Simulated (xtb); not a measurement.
xtb input (GFN2-xTB):

```bash
xtb mol.xyz --gfn 2 --sp --chrg 1 --uhf 2
```
mol.xyz:
```
4

Ta     0.05661744     0.12723020     0.10502001
O      1.31724665    -0.78285220    -0.97746607
O     -0.70968001    -1.14146538     1.05166593
O     -1.12420080     0.76334200    -1.03250748
```

End of the output:

```
         :::::::::::::::::::::::::::::::::::::::::::::::::::::
         ::                     SUMMARY                     ::
         :::::::::::::::::::::::::::::::::::::::::::::::::::::
         :: total energy             -13.361280914624 Eh    ::
         :: gradient norm              0.039531589597 Eh/a0 ::
         :: HOMO-LUMO gap              2.402474745082 eV    ::
         ::.................................................::
         :: SCC energy               -13.392301785033 Eh    ::
         :: -> isotropic ES            0.173296302646 Eh    ::
         :: -> anisotropic ES          0.005776066283 Eh    ::
         :: -> anisotropic XC         -0.002894653152 Eh    ::
         :: -> dispersion             -0.001710768558 Eh    ::
         :: repulsion energy           0.031020870409 Eh    ::
         :: add. restraining           0.000000000000 Eh    ::
         :: total charge               1.000000000865 e     ::
         :::::::::::::::::::::::::::::::::::::::::::::::::::::

           -------------------------------------------------
          |                Property Printout                |
           -------------------------------------------------

    * Orbital Energies and Occupations

         #    Occupation            Energy/Eh            Energy/eV
      -------------------------------------------------------------
         1        2.0000           -1.0200601             -27.7572
         2        2.0000           -0.9650200             -26.2595
Note: The following floating-point exceptions are signalling: IEEE_DENORMAL
normal termination of xtb
         3        2.0000           -0.9638537             -26.2278
         4        2.0000           -0.8279448             -22.5295
         5        2.0000           -0.7901641             -21.5015
         6        2.0000           -0.7819145             -21.2770
         7        2.0000           -0.7791443             -21.2016
         8        2.0000           -0.7694250             -20.9371
         9        1.9993           -0.7662877             -20.8518
        10        1.5795           -0.7597428             -20.6737
        11        1.4212           -0.7591364             -20.6572
        12        1.0001           -0.7501550             -20.4128 (HOMO)
        13                         -0.6618656             -18.0103 (LUMO)
        14                         -0.5636078             -15.3366
        15                         -0.5479701             -14.9110
        16                         -0.4868915             -13.2490
        17                         -0.4736896             -12.8898
        18                         -0.4425280             -12.0418
        19                         -0.1437419              -3.9114
        20                          0.1072817               2.9193
        21                          0.1487215               4.0469
      -------------------------------------------------------------
                  HL-Gap            0.0882893 Eh            2.4025 eV
             Fermi-level           -0.7327242 Eh          -19.9384 eV

     #   Z          covCN         q      C6AA      α(0)
     1  73 Ta       2.165     1.463   311.014    41.268
     2   8 O        0.721    -0.132    17.044     5.532
     3   8 O        0.722    -0.165    17.552     5.614
     4   8 O        0.722    -0.165    17.552     5.614

 Mol. C6AA /au·bohr⁶  :        871.297697
 Mol. C8AA /au·bohr⁸  :      82770.640621
 Mol. α(0) /au        :         58.027373

Wiberg/Mayer (AO) data.
largest (>0.10) Wiberg bond orders for each atom

 ---------------------------------------------------------------------------
     #   Z sym  total        # sym  WBO       # sym  WBO       # sym  WBO
 ---------------------------------------------------------------------------
     1  73 Ta   4.947 --     3 O    1.702     4 O    1.702     2 O    1.543
     2   8 O    2.080 --     1 Ta   1.543     4 O    0.269     3 O    0.269
     3   8 O    2.213 --     1 Ta   1.702     2 O    0.269     4 O    0.242
     4   8 O    2.213 --     1 Ta   1.702     2 O    0.269     3 O    0.242
 ---------------------------------------------------------------------------

Topologies differ in total number of bonds
Writing topology from bond orders to xtbtopo.mol

molecular dipole:
                 x           y           z       tot (Debye)
 q only:        0.399       0.666       0.529
   full:        1.035       1.669       1.320       6.016
molecular quadrupole (traceless):
                xx          xy          yy          xz          yz          zz
 q only:       -0.350       0.831       0.443       0.593       1.321      -0.093
  q+dip:       -0.657       1.421       0.772       1.083       2.014      -0.115
   full:       -0.889       2.246       1.127       1.709       2.976      -0.238

           -------------------------------------------------
          | TOTAL ENERGY              -13.361280914624 Eh   |
          | GRADIENT NORM               0.039531589597 Eh/α |
          | HOMO-LUMO GAP               2.402474745082 eV   |
           -------------------------------------------------

------------------------------------------------------------------------
------------------------------------------------------------------------
 total:
 SCF:
```
